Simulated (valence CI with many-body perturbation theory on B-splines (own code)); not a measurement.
**Sg⁶⁴⁺: E2, M1 decay**

Computed by valence CI with perturbative core correlation (CI+MBPT): six valence electrons over a frozen Dirac-Fock core [Kr], radial functions for each j: 7 s, 7 p, 8 d, 6 f, 4 g, 1 h, with the one-electron correlation potential Σ1 (screened to all orders), the two-electron term Σ2, the three-electron term Σ3, Breit, model QED; selected single and double excitations, second order for the rest, scaled by the run's own slope (own B-spline code, finite nucleus).

The last digits are not significant, and no measured levels were compared; by estimate large intervals hold to a few tenths of a per cent, small ones and those within an open d or f shell to about a per cent. Among the levels kept, up to 610 cm⁻¹ of a level comes from second order outside the variational space, and about a tenth of that is noise between levels of different J, which matters for small intervals. The list stops below the first excitations out of the core. Only levels of the ground parity were solved; by the run's estimate the other parity begins above the list, which can be wrong where configurations are misplaced.

Lines 1 to 34 of 34 in falling wavelength, among levels below 1885100 cm⁻¹, chosen from the decays that carry over 1 % of a level's rate. Wavelengths and rates use the calculated energies. Electric multipoles are in the length gauge with retardation, E1 and E2 with the static RPA response of the core. M1 uses the relativistic operator with retardation. Weak lines are less certain than strong ones. Lines between different terms over intervals too small for the method are left out, as are lines whose strength nearly cancels. The highest levels of a list are the least certain. Branching is blank where the lifetime is uncertain.

Levels are named by their leading jj configuration (3d3/2^4 stands for four electrons in 3d with j = 3/2), which in mixed levels can hold well under half, so a name can repeat and another be missing. Letters in brackets count levels of one name in rising energy.

| λ vac (nm) | Upper | Lower | Type | A (s⁻¹) | Branch % |
| --- | --- | --- | --- | --- | --- |
| 243.9 | (4d3/2^4 4d5/2^2) J=2 | (4d3/2^4 4d5/2^2) J=4 | E2 | 1.40e-02 | 100.0 |
| 97.00 | (4d3/2^3 4d5/2^3) J=0 | (4d3/2^3 4d5/2^3) J=1 [a] | M1 | 1.29e+04 |  |
| 94.81 | (4d3/2^4 4d5/2^2) J=0 | (4d3/2^4 4d5/2^2) J=2 | E2 | 6.18e+00 | 100.0 |
| 61.02 | (4d3/2^3 4d5/2^3) J=4 [b] | (4d3/2^3 4d5/2^3) J=4 [a] | M1 | 4.80e+03 | 2.1 |
| 12.91 | (4d3/2^2 4d5/2^4) J=2 | (4d3/2^3 4d5/2^3) J=1 [b] | M1 | 7.48e+05 | 2.1 |
| 12.71 | (4d3/2^2 4d5/2^4) J=0 | (4d3/2^3 4d5/2^3) J=1 [b] | M1 | 1.61e+06 | 4.0 |
| 12.68 | (4d3/2^3 4d5/2^3) J=1 [a] | (4d3/2^4 4d5/2^2) J=0 | M1 | 3.01e+06 | 14.0 |
| 12.47 | (4d3/2^2 4d5/2^4) J=4 | (4d3/2^3 4d5/2^3) J=4 [b] | M1 | 5.61e+05 | 2.0 |
| 11.82 | (4d3/2^2 4d5/2^4) J=2 | (4d3/2^3 4d5/2^3) J=3 [b] | M1 | 4.60e+05 | 1.3 |
| 11.52 | (4d3/2^3 4d5/2^3) J=3 [a] | (4d3/2^4 4d5/2^2) J=2 | M1 | 5.08e+06 | 27.6 |
| 11.40 | (4d3/2^2 4d5/2^4) J=4 | (4d3/2^3 4d5/2^3) J=3 [b] | M1 | 1.17e+06 | 4.3 |
| 11.18 | (4d3/2^3 4d5/2^3) J=1 [a] | (4d3/2^4 4d5/2^2) J=2 | M1 | 1.85e+07 | 86.0 |
| 11.00 | (4d3/2^3 4d5/2^3) J=3 [a] | (4d3/2^4 4d5/2^2) J=4 | M1 | 1.33e+07 | 72.3 |
| 10.97 | (4d3/2^2 4d5/2^4) J=2 | (4d3/2^3 4d5/2^3) J=1 [a] | M1 | 8.58e+06 | 23.8 |
| 10.97 | (4d3/2^3 4d5/2^3) J=4 [a] | (4d3/2^4 4d5/2^2) J=4 | M1 | 1.59e+07 | 100.0 |
| 10.84 | (4d3/2^2 4d5/2^4) J=4 | (4d3/2^3 4d5/2^3) J=5 | M1 | 3.83e+06 | 14.0 |
| 10.83 | (4d3/2^2 4d5/2^4) J=0 | (4d3/2^3 4d5/2^3) J=1 [a] | M1 | 3.90e+07 | 96.0 |
| 10.80 | (4d3/2^3 4d5/2^3) J=1 [b] | (4d3/2^4 4d5/2^2) J=0 | M1 | 7.38e+06 | 94.1 |
| 10.67 | (4d3/2^2 4d5/2^4) J=2 | (4d3/2^3 4d5/2^3) J=3 [a] | M1 | 2.62e+07 | 72.5 |
| 10.53 | (4d3/2^3 4d5/2^3) J=2 [a] | (4d3/2^4 4d5/2^2) J=2 | M1 | 9.88e+06 | 99.7 |
| 10.47 | (4d3/2^3 4d5/2^3) J=5 | (4d3/2^4 4d5/2^2) J=4 | M1 | 3.46e+06 | 99.3 |
| 10.44 | (4d3/2^3 4d5/2^3) J=6 | (4d3/2^4 4d5/2^2) J=4 | E2 | 3.30e+03 | 100.0 |
| 10.43 | (4d3/2^3 4d5/2^3) J=3 [b] | (4d3/2^4 4d5/2^2) J=2 | M1 | 1.58e+06 | 28.1 |
| 10.35 | (4d3/2^2 4d5/2^4) J=4 | (4d3/2^3 4d5/2^3) J=4 [a] | M1 | 2.17e+07 | 78.9 |
| 10.03 | (4d3/2^3 4d5/2^3) J=0 | (4d3/2^4 4d5/2^2) J=2 | E2 | 9.74e+04 |  |
| 9.998 | (4d3/2^3 4d5/2^3) J=3 [b] | (4d3/2^4 4d5/2^2) J=4 | M1 | 3.98e+06 | 71.0 |
| 9.698 | (4d3/2^3 4d5/2^3) J=1 [b] | (4d3/2^4 4d5/2^2) J=2 | M1 | 4.34e+05 | 5.5 |
| 9.668 | (4d3/2^3 4d5/2^3) J=4 [b] | (4d3/2^4 4d5/2^2) J=2 | E2 | 4.65e+03 | 2.0 |
| 9.628 | (4d3/2^3 4d5/2^3) J=3 [c] | (4d3/2^4 4d5/2^2) J=2 | M1 | 1.97e+06 | 55.7 |
| 9.607 | (4d3/2^3 4d5/2^3) J=2 [b] | (4d3/2^4 4d5/2^2) J=2 | M1 | 1.10e+06 | 94.1 |
| 9.300 | (4d3/2^3 4d5/2^3) J=4 [b] | (4d3/2^4 4d5/2^2) J=4 | M1 | 1.95e+05 | 85.5 |
| 9.300 | (4d3/2^3 4d5/2^3) J=4 [b] | (4d3/2^4 4d5/2^2) J=4 | E2 | 2.15e+04 | 9.4 |
| 9.263 | (4d3/2^3 4d5/2^3) J=3 [c] | (4d3/2^4 4d5/2^2) J=4 | M1 | 1.55e+06 | 43.8 |
| 9.243 | (4d3/2^3 4d5/2^3) J=2 [b] | (4d3/2^4 4d5/2^2) J=4 | E2 | 4.45e+04 | 3.8 |

The run behind this took 16 min (wall time) on one thread of Intel Xeon at 2.3 GHz. The host was shared with other jobs, which can slow a run.
